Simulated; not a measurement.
Reactions of `C#CCOCC`.

Computed with an electronic-structure code on PBE0-D4/def2-TZVP structures; ΔE is electronic, products minus reactants. CCSD(T)/CBS is the MP2 limit (def2-TZVPP, def2-QZVPP) plus CCSD(T) − MP2 in def2-TZVPP, frozen cores. This one scheme is used for every species, atoms too. No spin–orbit coupling; open shells (•) take unrestricted orbitals. Spin–orbit coupling would lower the free atoms: a little for C, O. Each species was taken in one conformer, which may not be the lowest.

Order these by ΔE at CCSD(T)/CBS, lowest first. (Estimate.)
A. `C#CCOCC` → `C=CCC1CO1`
B. `C#CCOCC` + `C[SiH3]` → `C#CCC[SiH3]` + `CCO`
C. `C#CCOCC` → `C#CCOC` + `[CH2]` (triplet)
D. `C#CCOCC` → `C=C(C=O)CC`
E. `C#CCOCC` → `C#CCO` + `C=C`
F. `C#CCOCC` → 5 C• + 8 H• + O•
G. `C#CCOCC` → `C=C1OC1(C)C`
H. `C#CCOCC` + `COC` → `C#CCOC` + `CCOC`

D (-158.8 kJ/mol), G (-56.6 kJ/mol), A (-41.8 kJ/mol), B (-28.9 kJ/mol), H (+4.8 kJ/mol), E (+79.1 kJ/mol), C (+453.4 kJ/mol), F (+5773.2 kJ/mol).

Largest T1 diagnostic: 0.013, for `C=C(C=O)CC`.

Wall times of runs on species here: CCSD(T)/def2-TZVPP single point (13 runs), 1 s to 21 min each. They ran on 2 to 4 threads of various AMD EPYC, Arm Neoverse and Intel Xeon processors (where recorded). Some shared hosts; development build.
